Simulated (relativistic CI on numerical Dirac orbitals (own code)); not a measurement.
**What each ingredient does to the levels of Es III**

Base calculation: Dirac-Coulomb-Breit CI, orbitals from a KLI potential per configuration, a model potential for QED, valence Slater integrals scaled by 0.85, P86 correlation energy added to each configuration.

CI space (outside the closed core [Xe] 4f14 5d10 6s2): 5f¹¹6p⁶, 5f¹⁰6p⁶7s, 5f¹⁰6p⁶6d, 5f¹⁰6p⁶7p, 5f⁹6p⁶6d7s, 5f⁹6p⁶7s², 5f¹⁰6p⁶8s, 5f¹⁰6p⁶7d, 5f¹¹6p⁵6d, 5f¹⁰6p⁶9s, 5f¹³6p⁴, 5f¹²6p⁵. Levels of other configurations are missing.

The lowest level and the first level of each name with at least 55 % of one term (blank where a level has no safe partner in the second run):

| Level | Base (cm⁻¹) | Shift (cm⁻¹) |
| --- | --- | --- |
| 5f¹¹6p⁶ ⁴I°15/2 | 0.0 | 0.0 |
| 5f¹¹6p⁶ ⁴I°13/2 | 10735.5 | -0.4 |
| 5f¹⁰6p⁶7s ⁶I17/2 | 15168.6 | -6418.2 |
| 5f¹⁰6p⁶7s ⁴I15/2 | 17085.1 | -6418.0 |
| 5f¹⁰6p⁶6d ⁶I17/2 | 20346.4 | -4133.3 |
| 5f¹¹6p⁶ ⁴F°7/2 | 20536.9 | -18.3 |
| 5f¹¹6p⁶ ²K°15/2 | 24031.5 | -11.9 |
| 5f¹⁰6p⁶6d ⁶L21/2 | 25229.2 | -4129.6 |
| 5f¹⁰6p⁶7s ⁶I15/2 | 26254.7 | -6416.1 |
| 5f¹¹6p⁶ ²P°1/2 | 28073.9 | -11.1 |
| 5f¹¹6p⁶ ²K°13/2 | 29970.6 | -15.3 |
| 5f¹¹6p⁶ ²I°11/2 | 33381.7 | -24.8 |
| 5f¹¹6p⁶ ⁴D°7/2 | 33387.0 | -49.8 |
| 5f¹¹6p⁶ ²L°17/2 | 34897.9 |  |

For a near-neutral ion this model can misplace configurations by up to about 10,000 cm⁻¹ (more where the count of f electrons changes) and terms by 10 to 25 % of their spread. Rates follow the energies as ν³ (E1, M1) or ν⁵ (E2), so they and the lifetimes can be off by large factors. The fine structure of a lone outer electron comes out too small, for d and f at times inverted, and misplaced configurations move strength between like terms.

Question: One thing was changed in a second run, which moved the levels as shown. Which?
A. no correlation estimate
B. configuration mixing switched off
C. one mean potential for all configurations
D. Breit term removed
E. QED terms removed
F. Slater integrals left unscaled

Answer: A. No correlation estimate. A correlation estimate moves all levels of a configuration together before mixing; mixed levels move by a weighted share.

LS names give the leading component of a level, which can be under half, so a name can repeat, a term be missing and a line seem to break the LS rules.

Cost: two timed runs behind this took 35 s of wall time each, on one thread (processor not recorded).
